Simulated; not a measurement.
Starting geometry of a relaxation: Al(Me)3(OH2), multiplicity 5.

```xyz
16

Al     0.1231    -0.0726    -0.1387
C      1.1175     1.3822    -0.9405
H      1.7950     0.9809    -1.7049
H      1.7506     1.9874    -0.2918
H      0.4852     2.1238    -1.4874
C      1.1226    -1.1502     1.3395
H      1.4223    -0.5648     2.1916
H      1.9946    -1.5878     0.9513
H      0.4888    -1.9187     1.8140
C     -1.3390    -1.0339    -1.1402
H     -1.9442    -0.4001    -1.7232
H     -2.0342    -1.6450    -0.5433
H     -0.9202    -1.7444    -1.8482
O     -1.1511     0.9384     1.0450
H     -2.0877     0.9998     0.9158
H     -0.8231     1.7050     1.5610
```
Charge 0, spin multiplicity 5.

The numbers are results of B3LYP (VWN5)/def2-TZVP, unrestricted, not measurements.

The run did not converge; its last values are not results. Cause: geometry relaxation did not converge after 150 steps: max|allowed force component| = 2.13e-1 eV/Å (threshold 4.0e-3). The quintet is not the ground state of this molecule, which is a closed-shell singlet. In the quintet the molecule came apart during the relaxation: two of the three methyl groups left the aluminium and were still drifting at the last step.

It made 150 energy evaluations.
